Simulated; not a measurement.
Isolated molecules relaxed with PBE0-D4/def2-TZVP; ΔE leaves out vibrations. CCSD(T)/CBS is the MP2 limit (def2-TZVPP, def2-QZVPP) plus CCSD(T) − MP2 in def2-TZVPP, frozen cores. This one scheme is used for every species. Functionals use def2-TZVPP. Each species was taken in one conformer, which may not be the lowest.

Reaction (substitution at a C–Cl bond): `N=[C](Cl)[AlH][F]` + NH₃ → `N=[C](N)[AlH][F]` + HCl

`N=[C](Cl)[AlH][F]`:

```xyz
7

N    -1.474    0.521   -0.345
C    -0.556   -0.297   -0.098
Cl   -0.829   -2.055   -0.030
Al    1.249    0.423    0.227
F     2.424   -0.642    0.655
H    -2.394    0.102   -0.501
H     1.581    1.948    0.093
```

NH₃:

Z-matrix (Å, degrees):
```
N
H 1 1.013
H 1 1.013 2 107.1
H 1 1.013 2 107.1 3 -114.5
```

`N=[C](N)[AlH][F]`:

Cartesian coordinates in Å:
```
N 1.335 -0.696 0.683
C 0.291 -0.013 0.385
N -0.178 0.906 1.281
Al -0.668 -0.361 -1.301
F 0.011 -1.573 -2.190
H 1.555 -1.375 -0.039
H -0.815 1.623 0.984
H 0.412 1.119 2.073
H -1.942 0.371 -1.877
```

HCl:

```xyz
2

Cl   -0.270    0.527   -0.240
H     0.270   -0.527    0.240
```

CCSD(T)/CBS gives -12.2 kJ/mol.

Q: Another level gave -17.6 kJ/mol. Which?
A. MP2/def2-TZVPP
B. CAM-B3LYP/def2-TZVPP
C. LDA (SPW92)/def2-TZVPP
D. r2SCANh/def2-TZVPP

A: D. r2SCANh -17.6, MP2/def2-TZVPP -13.4, CAM-B3LYP -22.6, LDA (SPW92) -32.6 kJ/mol.

Largest T1 diagnostic among the species: 0.014.

From PBE to PBE0 (25 % exact exchange), in def2-TZVPP and without D4, ΔE moves by −4.5 kJ/mol. At CCSD(T), def2-SVP lies −9.1 kJ/mol from the extrapolated value and def2-TZVPP −0.7 kJ/mol. Leaving LDA and LC-ωPBE aside and taking each functional with its dispersion term where it has one, the values, not all of them listed here, spread over 11.8 kJ/mol, from CAM-B3LYP-D4 to BLYP-D4. LDA lies −16.9 kJ/mol from PBE without D4.

CCSD(T)/CBS has its own doubt, a few kJ/mol and more with outer-core shells, so smaller differences from it don't rank the levels.

Wall times of runs on species here (2 to 9 atoms): BLYP-D4/def2-TZVPP single point (4 runs), 0.2 to 2.9 s each; CCSD(T)/def2-SVP single point (4 runs), 0.1 to 6 s each; LC-wPBE/def2-TZVPP single point (3 runs), 0.75 to 3.5 s each; CCSD(T)/def2-QZVPP single point (2 runs), 0.95 to 10 s each; MP2/def2-QZVPP single point (2 runs), 15 to 29 s each; PBE0-D4/def2-TZVP vibrational analysis (4 runs), 1.5 s to 3.1 min each. They ran on 2 threads of various AMD EPYC, Arm Neoverse and Intel Xeon processors (where recorded). Some hosts were shared with other jobs. The program was a development build.
